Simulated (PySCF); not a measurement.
Si(H)(F)(OH)(OMe) (CH5FO2Si), SMILES CO[SiH](O)F. Heavy atoms are numbered as in [SiH:1]([OH:2])([F:3])[O:4][CH3:5]. Hydrogens are named by the atom that carries them.

The structure is a stationary point at PBE0-D3(BJ)/def2-SVP. The structure was generated by enumeration, and PubChem lists no compound with its InChIKey, so it may never have been made. One conformer was computed; it need not be the lowest.

Calculation: PBE/def2-TZVP (PySCF).

ESP charges are fitted to the potential on shells at 1.4 to 2.0 van der Waals radii. Atomic charges (e), one atom of each kind:

```csv
atom,Löwdin,meta-Löwdin,IAO,ESP fit,Mulliken
Si1 (SiH),-0.12,1.36,1.50,0.75,0.63
O2 (OH),-0.08,-0.72,-0.77,-0.63,-0.47
F3,0.01,-0.49,-0.53,-0.28,-0.29
O4,0.09,-0.59,-0.63,-0.32,-0.29
C5 (CH3),-0.38,-0.13,-0.22,-0.23,-0.22
H on Si1,-0.04,-0.13,-0.17,-0.07,-0.05
H on O2,0.18,0.36,0.37,0.43,0.32
H on C5,0.11,0.11,0.14,0.11,0.12
```

Computed Mayer and Wiberg (Löwdin basis) orders of the bonds:
| bond | Mayer | Wiberg |
|---|---|---|
| Si1–O2 | 1.29 | 1.75 |
| Si1–F3 | 1.13 | 1.71 |
| Si1–O4 | 1.22 | 1.59 |
| O4–C5 | 0.97 | 1.53 |
